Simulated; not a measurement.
Values are calculated unless marked as measured or tabulated.
Problem. The fermium ion Fm52+, 48 electrons, occupied as [Kr] 4d10 4f2. Code: a radial shooting solver on a logarithmic mesh with Libxc functionals. Model: scalar-relativistic Kohn-Sham, SCAN, spin-polarised, spherical densities, finite nucleus; open shells are filled with parallel spins first (spin-orbit coupling, left out, can overturn this in heavy ions); meta-GGA in the generalised Kohn-Sham scheme; Fermi nuclear charge, rms radius 5.89 fm (estimated from 0.836 A^(1/3) + 0.57 fm). Some entries of the table are withheld. Estimate them.

orbital,occ.,eigenvalue (hartree),<1/r> (bohr^-1),r(max) (bohr)
1s down,1,-5338.380,143.8,0.006917
1s up,1,-5338.380,143.8,0.006917
2s up,1,-1108.777,33.98,0.04222
2s down,1,-1108.766,33.98,0.04222
2p up,3,-909.5052,26.92,0.03707
2p down,3,-909.4947,26.92,0.03707
3s up,1,-356.1622,12.49,0.1200
3s down,1,-355.9856,12.50,0.1199
3p up,3,-301.4049,10.55,0.1247
3p down,3,-301.1989,10.56,0.1247
3d up,5,-260.3589,9.662,0.1025
3d down,5,-260.1907,9.668,0.1025
4s up,1,-154.8020,5.784,0.2594
4s down,1,-154.5381,5.776,0.2594
4p up,3,-135.5178,5.063,(1)
4p down,3,-135.2822,5.056,(2)
4d up,5,-119.2620,4.659,0.2751
4d down,5,-119.0139,4.652,0.2753
4f up,2,-104.8166,4.377,0.2264

Solution. 
(1) 4p up r(max) (bohr): 0.2777
(2) 4p down r(max) (bohr): 0.2777

Run time: the run behind this took 0.2 s of wall time on one thread (processor not recorded).
